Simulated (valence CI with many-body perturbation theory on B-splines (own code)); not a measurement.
Sg93+ in three bases

Calculated by configuration interaction combined with many-body perturbation theory (CI+MBPT): three valence electrons over a frozen Dirac-Fock core [Ne], radial functions for each j: 9 s, 9 p, 8 d, 6 f, 3 g, 1 h, with the one-electron correlation potential Σ1, the two-electron term Σ2, the three-electron term Σ3, Breit, model QED; selected CI, second order for the rest, scaled by the run's own slope (own B-spline code, finite nucleus).

No measured spectrum was set against this ion. As an estimate, large intervals hold to a few tenths of a per cent, small ones and those within an open d or f shell to about a per cent.

The reference run has the lowest level (3s^2 3p1/2) J=1/2 and an ionisation energy of 16828.5 eV. Its largest variational space holds 8366 state functions.

Levels are named by their leading jj configuration (3d3/2^4 stands for four electrons in 3d with j = 3/2), which in mixed levels can hold well under half, so a name can repeat and another be missing. Letters in brackets count levels of one name in rising energy.

Changed runs:
A. basis 6 s, 6 p, 5 d, 3 f, 1 g
B. basis 5 s, 5 p, 4 d, 2 f

Excitation energies of the reference run in cm⁻¹, and shifts in cm⁻¹:

| Level | Reference | A | B |
| --- | --- | --- | --- |
| (3s 3p1/2^2) J=1/2 | 2488520 | -114 | -239 |
| (3s^2 3p3/2) J=3/2 | 17916000 | -8.7 | -131 |
| (3s 3p1/2 3p3/2) J=3/2 [a] | 19972000 | -240 | -850 |
| (3s 3p1/2 3p3/2) J=5/2 | 20216000 | +36 | -192 |
| (3s 3p1/2 3p3/2) J=3/2 [b] | 20389800 | -0.8 | -222 |
| (3s 3p1/2 3p3/2) J=1/2 | 20605400 | +7.0 | -78 |
| (3s^2 3d3/2) J=3/2 | 21012000 | +313 | +895 |
| (3s 3p1/2 3d3/2) J=3/2 [a] | 22629700 | -149 | -649 |
| (3s 3p1/2 3d3/2) J=5/2 | 22893500 | +165 | +102 |
| (3p1/2^2 3p3/2) J=3/2 | 22930400 | -113 | -374 |
| (3s 3p1/2 3d3/2) J=1/2 | 23279400 | +251 | +434 |
| (3s 3p1/2 3d3/2) J=3/2 [b] | 23478200 | +223 | +710 |
| Ionisation energy (eV) | 16828.5 | -0.019 | -0.089 |

Cost: 3 timed runs behind this took 14 to 27 s of wall time each, on one thread of Arm Neoverse N1. The hosts were shared with other jobs.
